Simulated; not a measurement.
The numbers below are computed, except where a source is named.
All-electron atom: Ts I in [Rn] 5f14 6d10 7s2 7p3 6f2 (a chosen configuration; the ground configuration is not known).

Code: a radial shooting solver on a logarithmic mesh with Libxc functionals. Model: Dirac Kohn-Sham, PBE, spin-unpolarised, spherical densities, finite nucleus; open shells fill j = l - 1/2 first; Fermi nuclear charge, rms radius 6.13 fm (estimated from 0.836 A^(1/3) + 0.57 fm).

Energy parts (eV):
part                       energy
total                 -1456519.38
kinetic                2198587.05
electron-nucleus      -4142379.40
Hartree                 508246.22
exchange-correlation    -20973.24

Orbitals (lengths in bohr, moments of r in powers of bohr; <r^-3> diverges for s and p1/2; r(max) is where P^2 peaks):
| orbital | occ. | eigenvalue (eV) | <r^2> | <r^-3> | <1/r> | r(max) |
|---|---|---|---|---|---|---|
| 1s1/2 | 2 | -216210.0 | 0.0001198 | - | 209.5 | 0.004635 |
| 2s1/2 | 2 | -44949.75 | 0.001683 | - | 57.21 | 0.03164 |
| 2p1/2 | 2 | -44041.82 | 0.001050 | - | 58.86 | 0.01977 |
| 2p3/2 | 4 | -30015.42 | 0.002197 | 88080 | 30.32 | 0.03280 |
| 3s1/2 | 2 | -12186.59 | 0.01127 | - | 19.72 | 0.09198 |
| 3p1/2 | 2 | -11693.06 | 0.009707 | - | 20.00 | 0.08294 |
| 3p3/2 | 4 | -8274.781 | 0.01569 | 24490 | 12.43 | 0.1080 |
| 3d3/2 | 4 | -7453.802 | 0.01142 | 4451 | 12.33 | 0.08127 |
| 3d5/2 | 6 | -6906.056 | 0.01291 | 2836 | 11.33 | 0.08720 |
| 4s1/2 | 2 | -3575.490 | 0.05069 | - | 8.308 | 0.2042 |
| 4p1/2 | 2 | -3322.118 | 0.04864 | - | 8.304 | 0.1979 |
| 4p3/2 | 4 | -2333.587 | 0.07235 | 7337 | 5.746 | 0.2432 |
| 4d3/2 | 4 | -1929.947 | 0.06809 | 1316 | 5.579 | 0.2292 |
| 4d5/2 | 6 | -1778.902 | 0.07464 | 805.4 | 5.218 | 0.2404 |
| 4f5/2 | 6 | -1251.218 | 0.06289 | 222.3 | 5.011 | 0.1952 |
| 4f7/2 | 8 | -1206.134 | 0.06572 | 199.3 | 4.877 | 0.1999 |
| 5s1/2 | 2 | -983.9247 | 0.1930 | - | 3.841 | 0.4048 |
| 5p1/2 | 2 | -866.1740 | 0.1977 | - | 3.762 | 0.4062 |
| 5p3/2 | 4 | -573.9038 | 0.2887 | 2166 | 2.774 | 0.4896 |
| 5d3/2 | 4 | -399.9419 | 0.3189 | 356.8 | 2.577 | 0.5022 |
| 5d5/2 | 6 | -360.0376 | 0.3492 | 213.7 | 2.428 | 0.5246 |
| 6s1/2 | 2 | -212.2161 | 0.7575 | - | 1.751 | 0.7867 |
| 6p1/2 | 2 | -166.5390 | 0.8401 | - | 1.650 | 0.8167 |
| 5f5/2 | 6 | -151.7594 | 0.4436 | 46.52 | 2.092 | 0.5515 |
| 5f7/2 | 8 | -142.6128 | 0.4644 | 41.05 | 2.037 | 0.5631 |
| 6p3/2 | 4 | -98.2067 | 1.305 | 477.6 | 1.229 | 1.003 |
| 6d3/2 | 4 | -43.2848 | 1.929 | 57.85 | 1.001 | 1.149 |
| 6d5/2 | 6 | -37.0190 | 2.188 | 32.91 | 0.9327 | 1.213 |
| 7s1/2 | 2 | -32.8614 | 3.844 | - | 0.7087 | 1.679 |
| 7p1/2 | 2 | -21.0292 | 5.060 | - | 0.6125 | 1.870 |
| 7p3/2 | 1 | -11.9884 | 8.832 | 57.71 | 0.4476 | 2.440 |
| 6f5/2 | 2 | -0.5556 | 113.2 | 0.05958 | 0.1314 | 8.944 |
| 6f7/2 | 0 | -0.5459 | 116.3 | 0.04501 | 0.1274 | 9.072 |

The highest occupied level is 6f5/2 at -0.556 eV. Summed over all electrons, <r^2> = 296.4 bohr^2, which gives a Langevin (diamagnetic) susceptibility term of -235 x 10^-6 cm^3/mol. The electron density at the nucleus is 5.551e+07 e/bohr^3.

Cost: the run behind this took 0.31 s of wall time on one thread (processor not recorded).
